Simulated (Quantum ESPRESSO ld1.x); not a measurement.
Results of a calculation; reference values are marked as such.
These are the eigenvalues of the occupied orbitals of an atom or ion with whole-number occupations (Ry). Level of theory: Dirac Kohn-Sham, LDA (Slater exchange, Perdew-Zunger correlation), spin-unpolarised, spherical densities, point nucleus (ld1.x of Quantum ESPRESSO 7.5).

1s1/2: -9720.61
2s1/2: -2470.33

Which element is it, and in what charge state? The configuration may be excited. Open shells, if any, are shared by 2j + 1.

Answer. Z = 93, neptunium, charge +90: Np90+ in [He] 2s1. The 1s level, -4860.3 hartree, gives Z - s = 98.6 by -(Z - s)^2/2, which with screening and relativity narrows Z to a few neighbours, and the depths must fix Z and the occupations together.

The calculation behind this took 0.77 s (wall time) on one thread (processor not recorded).
